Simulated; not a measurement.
Question: Am32.25+, 62.75 electrons, occupied as [Kr] 4d10 4f13.75 5s2 5p1 (fractional occupations, a model configuration). Method: scalar-relativistic Kohn-Sham, LDA (Slater exchange, Perdew-Wang correlation), spin-unpolarised, spherical densities, point nucleus; computed with a radial shooting solver on a logarithmic mesh with Libxc functionals. Some entries of the table are withheld. Estimate them.

orbital,occ.,eigenvalue (eV),<r> (bohr),<1/r> (bohr^-1)
1s,2,-126565.3,0.01299,(1)
2s,2,-24754.28,0.05453,30.78
2p,6,-20489.07,0.05131,25.17
3s,2,-7022.479,(2),11.32
3p,6,(3),0.1456,9.754
3d,10,-4886.164,0.1326,(4)
4s,2,-2498.334,0.3012,4.995
4p,6,(5),0.3246,4.367
4d,10,-1741.583,0.3334,3.969
4f,13.75,-1360.712,0.3209,3.659
5s,2,-1195.777,0.5761,2.495
5p,1,(6),0.6244,2.235

Answer: 
(1) 1s <1/r> (bohr^-1): 130.6
(2) 3s <r> (bohr): 0.1407
(3) 3p eigenvalue (eV): -5847.488
(4) 3d <1/r> (bohr^-1): 9.019
(5) 4p eigenvalue (eV): -2110.280
(6) 5p eigenvalue (eV): -1052.126

Cost: the run behind this took 0.1 s of wall time on one thread (processor not recorded).
